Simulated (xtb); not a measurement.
The xtb input:
```
$ xtb mol.xyz --gfn 2 --chrg 0 --uhf 1 --json

# file mol.xyz
17

C      2.76428167     0.02032316     0.86952861
C      1.61935046    -0.12416121    -0.12695538
O      1.74840559    -0.69107871    -1.19529565
O      0.53081980     0.45026855     0.33963106
C     -0.73141036     0.25234398    -0.30773061
C     -1.46598556     1.57603375    -0.39246745
C     -1.62289177    -0.78122846     0.52706274
O     -2.82637619    -0.90020259     0.05958777
H      3.71423001    -0.00073276     0.34211685
H      2.65562580     0.94510300     1.42887293
H      2.72735988    -0.81634912     1.56509304
H     -0.56533635    -0.16719652    -1.30447630
H     -1.41389722     2.08334797     0.56928856
H     -1.06289584     2.22800338    -1.16842192
H     -2.50371578     1.32524240    -0.60645914
H     -0.99847619    -1.73438772     0.52675964
H     -1.55575428    -0.39479586     1.59921369
```

Q: What does this run give for the total energy, partial charges in atom order, dipole moment?

A: 
The total energy is -27.407846 Ha and the partial charges in atom order is C1 -0.15, C2 0.36, O3 -0.41, O4 -0.25, C5 0.11, C6 -0.12, C7 0.12, O8 -0.36, H9 0.08, H10 0.07, H11 0.08, H12 0.08, H13 0.07, H14 0.07, H15 0.09, H16 0.07, H17 0.08. The dipole moment is 4.12 D.
